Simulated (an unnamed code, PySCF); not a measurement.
Input for the unnamed code:
Unnamed-code input:
```yaml
crystal:
  periodic: [false, false, false]
  atoms:
    - {symbol: C, position_ang: [2.93156522, -0.83185398, 1.01251503]}
    - {symbol: C, position_ang: [2.26884879, -0.23197949, -0.22489469]}
    - {symbol: C, position_ang: [1.25953278, 0.76974812, 0.00572995]}
    - {symbol: C, position_ang: [0.10591442, 0.97337014, -0.80886193]}
    - {symbol: C, position_ang: [-0.86202049, 0.07167935, 0.05920992]}
    - {symbol: C, position_ang: [-2.28172790, 0.22066413, -0.50761965]}
    - {symbol: C, position_ang: [-3.22209799, -0.67730605, 0.28378155]}
    - {symbol: H, position_ang: [2.23150466, -1.48014098, 1.53368996]}
    - {symbol: H, position_ang: [3.26479907, -0.05936472, 1.70019209]}
    - {symbol: H, position_ang: [3.79191162, -1.42769989, 0.72414742]}
    - {symbol: H, position_ang: [1.95620691, -0.99491178, -0.94376323]}
    - {symbol: H, position_ang: [3.04338467, 0.36171671, -0.75153622]}
    - {symbol: H, position_ang: [1.35630032, 1.36849555, 0.90753640]}
    - {symbol: H, position_ang: [-0.28779027, 1.98725508, -0.80767628]}
    - {symbol: H, position_ang: [0.16535363, 0.56456679, -1.81506205]}
    - {symbol: H, position_ang: [-0.86628763, 0.38496040, 1.10352167]}
    - {symbol: H, position_ang: [-0.55349450, -0.97140043, 0.00011014]}
    - {symbol: H, position_ang: [-2.60603454, 1.25815471, -0.42992019]}
    - {symbol: H, position_ang: [-2.28933410, -0.06544629, -1.55940417]}
    - {symbol: H, position_ang: [-3.25016264, -0.39503852, 1.33289034]}
    - {symbol: H, position_ang: [-4.22584045, -0.57545062, -0.12235013]}
    - {symbol: H, position_ang: [-2.93060553, -1.72162958, 0.20846343]}
basis:
  gaussian:
    orbitals: STO-3G
total_charge: 1
magnetization: {spin_polarized: false}
correlation: {method: ccsd_t, electrons: outside_noble_gas}
accuracy: high
```

Convert this to an input for PySCF.

One answer among several that fit: 
```python
from pyscf import gto, scf, cc

mol = gto.M(
    atom='''
C     2.931565   -0.831854    1.012515
C     2.268849   -0.231979   -0.224895
C     1.259533    0.769748    0.005730
C     0.105914    0.973370   -0.808862
C    -0.862020    0.071679    0.059210
C    -2.281728    0.220664   -0.507620
C    -3.222098   -0.677306    0.283782
H     2.231505   -1.480141    1.533690
H     3.264799   -0.059365    1.700192
H     3.791912   -1.427700    0.724147
H     1.956207   -0.994912   -0.943763
H     3.043385    0.361717   -0.751536
H     1.356300    1.368496    0.907536
H    -0.287790    1.987255   -0.807676
H     0.165354    0.564567   -1.815062
H    -0.866288    0.384960    1.103522
H    -0.553495   -0.971400    0.000110
H    -2.606035    1.258155   -0.429920
H    -2.289334   -0.065446   -1.559404
H    -3.250163   -0.395039    1.332890
H    -4.225840   -0.575451   -0.122350
H    -2.930606   -1.721630    0.208463
''',
    basis='sto-3g',
    charge=1,
    spin=0,
    verbose=4,
)

mf = scf.RHF(mol)
mf.kernel()

mycc = cc.CCSD(mf, frozen=7)
mycc.kernel()
et = mycc.ccsd_t()
print('E(CCSD(T)) = %.10f' % (mycc.e_tot + et))
```

Both were run: the unnamed code gave -270.829682 Eh and PySCF -270.829682 Eh, 0.000 mEh apart.
